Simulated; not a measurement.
The numbers below are computed, except where a source is named.
Np2+, configuration [Rn] 5f5.

Level of theory: scalar-relativistic Kohn-Sham, SCAN, spin-polarised, spherical densities, finite nucleus; open shells are filled with parallel spins first (spin-orbit coupling, left out, can overturn this in heavy ions); meta-GGA in the generalised Kohn-Sham scheme; Fermi nuclear charge, rms radius 5.7436 fm (a radial shooting solver on a logarithmic mesh with Libxc functionals).

Energy parts (eV):
total: -782385.57
kinetic: 923096.10
electron-nucleus: -1982231.70
Hartree: 289883.02
exchange-correlation: -13132.98

Orbitals (lengths in bohr, moments of r in powers of bohr):
[
 {"orbital": "1s up", "occ.": "1", "eigenvalue (eV)": "-119161.8", "<r^4>": "1.852e-07"},
 {"orbital": "1s down", "occ.": "1", "eigenvalue (eV)": "-119161.8", "<r^4>": "1.852e-07"},
 {"orbital": "2s up", "occ.": "1", "eigenvalue (eV)": "-22418.61", "<r^4>": "0.00002518"},
 {"orbital": "2s down", "occ.": "1", "eigenvalue (eV)": "-22418.59", "<r^4>": "0.00002518"},
 {"orbital": "2p up", "occ.": "3", "eigenvalue (eV)": "-18563.89", "<r^4>": "0.00002318"},
 {"orbital": "2p down", "occ.": "3", "eigenvalue (eV)": "-18563.86", "<r^4>": "0.00002318"},
 {"orbital": "3s up", "occ.": "1", "eigenvalue (eV)": "-5704.229", "<r^4>": "0.0008862"},
 {"orbital": "3s down", "occ.": "1", "eigenvalue (eV)": "-5703.824", "<r^4>": "0.0008861"},
 {"orbital": "3p up", "occ.": "3", "eigenvalue (eV)": "-4632.516", "<r^4>": "0.001067"},
 {"orbital": "3p down", "occ.": "3", "eigenvalue (eV)": "-4632.059", "<r^4>": "0.001067"},
 {"orbital": "3d up", "occ.": "5", "eigenvalue (eV)": "-3712.924", "<r^4>": "0.0008275"},
 {"orbital": "3d down", "occ.": "5", "eigenvalue (eV)": "-3712.523", "<r^4>": "0.0008273"},
 {"orbital": "4s up", "occ.": "1", "eigenvalue (eV)": "-1478.699", "<r^4>": "0.01779"},
 {"orbital": "4s down", "occ.": "1", "eigenvalue (eV)": "-1478.357", "<r^4>": "0.01779"},
 {"orbital": "4p up", "occ.": "3", "eigenvalue (eV)": "-1127.422", "<r^4>": "0.02479"},
 {"orbital": "4p down", "occ.": "3", "eigenvalue (eV)": "-1127.102", "<r^4>": "0.02479"},
 {"orbital": "4d up", "occ.": "5", "eigenvalue (eV)": "-776.7916", "<r^4>": "0.03120"},
 {"orbital": "4d down", "occ.": "5", "eigenvalue (eV)": "-776.4031", "<r^4>": "0.03117"},
 {"orbital": "4f up", "occ.": "7", "eigenvalue (eV)": "-408.4782", "<r^4>": "0.03552"},
 {"orbital": "4f down", "occ.": "7", "eigenvalue (eV)": "-407.8703", "<r^4>": "0.03541"},
 {"orbital": "5s up", "occ.": "1", "eigenvalue (eV)": "-338.4997", "<r^4>": "0.3198"},
 {"orbital": "5s down", "occ.": "1", "eigenvalue (eV)": "-337.2969", "<r^4>": "0.3193"},
 {"orbital": "5p up", "occ.": "3", "eigenvalue (eV)": "-229.8937", "<r^4>": "0.5261"},
 {"orbital": "5p down", "occ.": "3", "eigenvalue (eV)": "-228.2388", "<r^4>": "0.5262"},
 {"orbital": "5d up", "occ.": "5", "eigenvalue (eV)": "-115.7469", "<r^4>": "1.085"},
 {"orbital": "5d down", "occ.": "5", "eigenvalue (eV)": "-113.3435", "<r^4>": "1.096"},
 {"orbital": "5f up", "occ.": "5", "eigenvalue (eV)": "-15.1842", "<r^4>": "14.54"},
 {"orbital": "6s up", "occ.": "1", "eigenvalue (eV)": "-60.9392", "<r^4>": "8.021"},
 {"orbital": "6s down", "occ.": "1", "eigenvalue (eV)": "-59.6434", "<r^4>": "8.489"},
 {"orbital": "6p up", "occ.": "3", "eigenvalue (eV)": "-35.7552", "<r^4>": "19.64"},
 {"orbital": "6p down", "occ.": "3", "eigenvalue (eV)": "-34.3873", "<r^4>": "20.12"}
]

The highest occupied level is 5f up at -15.184 eV. For comparison, the ionisation energy in NIST's Atomic Spectra Database is 19.7 eV (semi-empirical). In exact Kohn-Sham theory the highest level is minus the ionisation energy, but local and semilocal functionals leave it too shallow, through self-interaction and a potential that decays too fast; potentials with the right tail come closer. The spin density at the nucleus is 9.96 e/bohr^3 (1s 0.17, 2s -2.27, 3s -12.55, 4s 10.58, 5s -24.57, 6s 38.60). Spin moment in Bohr magnetons: 5. The electron density at the nucleus is 7.463e+06 e/bohr^3 (large components only). Summed over all electrons, <r^2> = 57.41 bohr^2, which gives a Langevin (diamagnetic) susceptibility term of -45.5 x 10^-6 cm^3/mol.

Empty levels of this run are not shown, since the potential may be unsettled where no density lies.

Cost: the run behind this took 0.41 s (wall time) on one thread (processor not recorded).
